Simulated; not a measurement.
Isolated molecules relaxed with PBE0-D4/def2-TZVP; ΔE leaves out vibrations. CCSD(T)/CBS is the MP2 limit (def2-TZVPP, def2-QZVPP) plus CCSD(T) − MP2 in def2-TZVPP, frozen cores. This one scheme is used for every species. Functionals use def2-TZVPP. B3LYP here is the variant with VWN-RPA as its local correlation; programs differ in this. One conformer a species, not always the lowest. Close contacts that the SMILES don't draw, and that count in the energies: S···B 2.17 Å in `BC=S`.

Reaction (ligand exchange at a B–C bond): `BC=S` + `N[SiH]1CN1` → `BN[SiH]1CN1` + `C=S`

`BC=S`:

Z-matrix (Å, degrees):
```
B
S 1 2.172
C 1 1.526 2 48.2
H 1 1.196 2 111.9 3 -110.0
H 1 1.196 2 111.9 3 110.0
H 3 1.086 1 145.8 2 180.0
```

`N[SiH]1CN1`:

```xyz
10

N     1.465    1.072   -0.410
Si    0.280    0.209    0.439
C    -1.359   -0.371   -0.129
N    -0.179   -1.312   -0.144
H     1.573    1.013   -1.408
H     1.940    1.860   -0.005
H     0.464    0.500    1.879
H    -2.128   -0.565    0.621
H    -1.784   -0.183   -1.113
H    -0.273   -2.225    0.269
```

`BN[SiH]1CN1`:

Cartesian coordinates in Å:
```
B -1.369 -0.261 2.037
N -0.934 -0.483 0.724
Si 0.286 0.414 -0.107
C 1.447 -0.263 -1.339
N 0.197 0.439 -1.802
H -2.217 -0.962 2.508
H -0.878 0.633 2.664
H -1.361 -1.238 0.204
H 0.652 1.586 0.711
H 1.502 -1.309 -1.633
H 2.391 0.261 -1.495
H 0.284 1.185 -2.472
```

`C=S`:

Cartesian coordinates in Å:
```
C 0.091 0.000 0.061
S -1.240 -0.006 -0.826
H 0.675 0.907 0.226
H 0.474 -0.901 0.540
```

Task: Is it downhill or uphill in electronic energy at CCSD(T)/CBS, and by how much? (An estimate is asked.)

Result: the program gave: Downhill: ΔE = -26.1 kcal/mol.

Task: What do these levels give: r2SCAN-D4, PBE, B3LYP, SCS-MP2/def2-TZVPP, CCSD/def2-TZVPP, MP2/CBS(def2)? (Best estimate.)

Result: the program gave: r2SCAN-D4 -22.1, PBE -21.1, B3LYP -26.2, SCS-MP2/def2-TZVPP -27.7, CCSD/def2-TZVPP -28.2, MP2/CBS(def2) -24.8 kcal/mol.

Largest T1 diagnostic among the species: 0.021, so the coupled-cluster value is less sure than usual.

From PBE to PBE0 (25 % exact exchange), in def2-TZVPP and without D4, ΔE moves by −1.9 kcal/mol. In def2-TZVPP, CCSD(T) changes the Hartree–Fock value by +5.7 kcal/mol (the triples alone add +1.3 kcal/mol) and MP2 changes it by +7.0 kcal/mol.

Wall times of runs on species here (4 to 12 atoms): PBE0-D4/def2-TZVPP single point (4 runs), 0.6 to 3.2 s each on 2 to 4 threads; r2SCAN-D4/def2-TZVPP single point (4 runs), 1.4 to 5.5 s each on 2 to 4 threads; CCSD(T)/def2-TZVPP single point (4 runs), 1.8 s to 2.8 min each on 2 to 4 threads; PBE0-D4/def2-TZVP vibrational analysis (3 runs), 12 to 80 s each on 2 threads; MP2/def2-QZVPP single point (2 runs), 14 to 33 s each on 2 to 4 threads; CCSD(T)/def2-QZVPP single point (2 runs), 19 s to 3.9 min each on 2 threads. They ran on Arm Neoverse V1 or Intel Xeon 6975P-C. The hosts were shared, so the times are rough. The program was a development build.
